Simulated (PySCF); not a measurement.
## Electronic absorption of C2H6GeSi

Species: C₂H₆GeSi.
Cartesian coordinates in Å at the PBE0-D3(BJ)/def2-SVP level; atoms count from 1:
```xyz
10
C2H6GeSi angstrom
C      2.5875   -1.0701    0.0357
C      1.7036   -0.2333    0.0431
Si     0.3374    0.9891    0.0443
Ge    -1.7185   -0.1742   -0.2525
H      3.3704   -1.8077    0.0298
H      0.3365    1.7282    1.3422
H      0.5485    1.9668   -1.0649
H     -2.9020    0.8121   -0.2567
H     -1.7088   -0.9366   -1.5893
H     -1.9237   -1.1835    0.8911
```

Computed with TDDFT PBE0/def2-SVPD, vertical, gas phase, core orbitals frozen in the response (PySCF 2.14.0, density-fitted response routines). The PBE0/def2-SVPD calculation is non-relativistic and has no spin–orbit coupling, an omission that weighs most on germanium.

```csv
state,E (eV),E (hartree),f,symmetry,"main configurations (H = HOMO, L = LUMO)"
S1,5.84,0.2146,0.0016,–,"H→L+1 (71%), H-1→L (16%)"
S2,6.10,0.2240,0.056,A′,"H→L (53%), H-1→L+1 (36%)"
S3,6.13,0.2253,0.0020,–,"H-1→L (74%), H→L+1 (17%)"
S4,6.94,0.2550,0.083,A′,H→L+2 (89%)
S5,7.08,0.2603,0.146,A′,"H→L+3 (49%), H→L (17%), H-2→L (14%)"
S6,7.28,0.2675,0.017,A″,"H-2→L+1 (51%), H→L+4 (28%), H→L+1 (10%)"
S7,7.30,0.2682,0.260,A′,"H→L+3 (48%), H-2→L (18%), H→L (13%)"
S8,7.42,0.2726,0.0009,–,H-1→L+2 (85%)
S9,7.47,0.2744,0.0015,–,"H→L+4 (64%), H-2→L+1 (31%)"
S10,7.71,0.2835,0.0013,–,H-1→L+3 (89%)
```

Triplets, Tamm–Dancoff:

```
state  E (eV)  λ (nm)  main configurations (H = HOMO, L = LUMO)
   T1    4.75   261.3      H→L (42%), H-1→L+1 (32%), H-2→L (9%)
   T2    5.21   237.8    H→L+1 (49%), H-1→L (30%), H-2→L+1 (8%)
   T3    5.22   237.7                  H-1→L+1 (54%), H→L (30%)
   T4    5.85   211.9                  H-1→L (53%), H→L+1 (39%)
```

The lowest singlet comes at 212 nm (563 kJ/mol) in the ultraviolet; it is very weak; its leading configuration is HOMO→LUMO+1 (71%). The strongest level in the table is S7 at 7.30 eV (170 nm, f = 0.260). Löwdin shares by element: HOMO carbon 46%, germanium 20%, silicon 17% (atoms not listed hold the other 17%); LUMO carbon 46%, silicon 17%, germanium 16% (atoms not listed hold the other 21%). Of the 10 states listed, 5 reach f = 0.01 and none stays under 0.0005. Orbital energies (eV): HOMO-3 -9.51, HOMO-2 -9.11, HOMO-1 -8.31, HOMO -7.83, LUMO -0.40, LUMO+1 -0.25, LUMO+2 0.22. Weighted by f, the mean energy of these states is 7.07 eV. No computed singlet lies in the visible range (380 to 750 nm); the lowest, at 212 nm, stands 2.58 eV above its violet end (3.26 eV). All these states lie below the vertical ionisation energy of 9.69 eV (ΔSCF). Symmetry labels in Cs follow from the direction of the transition dipole and are given only for states with f of 0.002 or more. The window holds the lowest 10 singlets.

Time: 40 s. Hardware: Arm Neoverse V1, one thread, shared host.
